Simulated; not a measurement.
Q: Isoelectronic series with 7 electrons, all held in the configuration [He] 2s2 2p3, which need not be the ground one along the series. All-electron calculation, Dirac Kohn-Sham, PBEsol, spin-unpolarised, spherical densities, finite nucleus; open shells are shared between the two j in proportion to 2j + 1; Fermi nuclear charge, rms radius of each element as measured or else 0.836 A^(1/3) + 0.57 fm. Program: a radial shooting solver on a logarithmic mesh with Libxc functionals. Total energies (hartree) and mean radii <r> (bohr) (* marks an orbital that is empty in some or all of the ions):

| ion | E (hartree) | 3p3/2* | 3p1/2* | 3s1/2* | 2p3/2 | 2p1/2 | 2s1/2 |
|---|---|---|---|---|---|---|---|
| Ar11+ | -453.76452 | 0.9415 | 0.9386 | 0.9582 | 0.3385 | 0.3366 | 0.3837 |
| V16+ | -767.81676 | 0.6810 | 0.6775 | 0.7026 | 0.2523 | 0.2500 | 0.2891 |
| Ni21+ | -1166.24651 | 0.5336 | 0.5295 | 0.5540 | 0.2010 | 0.1983 | 0.2314 |
| As26+ | -1650.68666 | 0.4385 | 0.4338 | 0.4566 | 0.1670 | 0.1638 | 0.1924 |
| Sr31+ | -2223.18229 | 0.3720 | 0.3666 | 0.3875 | 0.1428 | 0.1391 | 0.1642 |
| Tc36+ | -2886.23043 | 0.3228 | 0.3168 | 0.3359 | 0.1246 | 0.1204 | 0.1428 |
| Cd41+ | -3642.84502 | 0.2848 | 0.2781 | 0.2958 | 0.1105 | 0.1058 | 0.1259 |
| I46+ | -4496.63770 | 0.2547 | 0.2473 | 0.2636 | 0.09912 | 0.09395 | 0.1123 |
| Ce51+ | -5451.9109 | 0.2301 | 0.2220 | 0.2371 | 0.08983 | 0.08416 | 0.1009 |
| Eu56+ | -6513.7610 | 0.2097 | 0.2008 | 0.2149 | 0.08208 | 0.07588 | 0.09137 |
| Er61+ | -7688.3328 | 0.1924 | 0.1828 | 0.1960 | 0.07550 | 0.06876 | 0.08315 |
| Ta66+ | -8982.9509 | 0.1777 | 0.1672 | 0.1796 | 0.06984 | 0.06255 | 0.07598 |
| Bi76+ | -11969.4644 | 0.1536 | 0.1414 | 0.1524 | 0.06060 | 0.05213 | 0.06399 |
| Ra81+ | -13684.7999 | 0.1437 | 0.1305 | 0.1410 | 0.05677 | 0.04768 | 0.05888 |
| Np86+ | -15569.3812 | 0.1348 | 0.1206 | 0.1306 | 0.05335 | 0.04360 | 0.05422 |
| Cf91+ | -17642.6835 | 0.1269 | 0.1115 | 0.1211 | 0.05028 | 0.03982 | 0.04994 |
| Lr96+ | -19930.4669 | 0.1197 | 0.1031 | 0.1123 | 0.04750 | 0.03629 | 0.04596 |
| Hs101+ | -22467.1612 | 0.1132 | 0.09531 | 0.1042 | 0.04497 | 0.03296 | 0.04224 |
| Og111+ | -28468.2767 | 0.1017 | 0.08081 | 0.08930 | 0.04054 | 0.02668 | 0.03539 |

Estimate the row of Pt71+.

A: E (hartree) -10406.4422; 3p3/2* 0.1648; 3p1/2* 0.1535; 3s1/2* 0.1652; 2p3/2 0.06492; 2p1/2 0.05706; 2s1/2 0.06964.

Run times: 20 timed runs behind this took 0.05 to 0.06 s of wall time each (median 0.05 s), on one thread (processor not recorded).
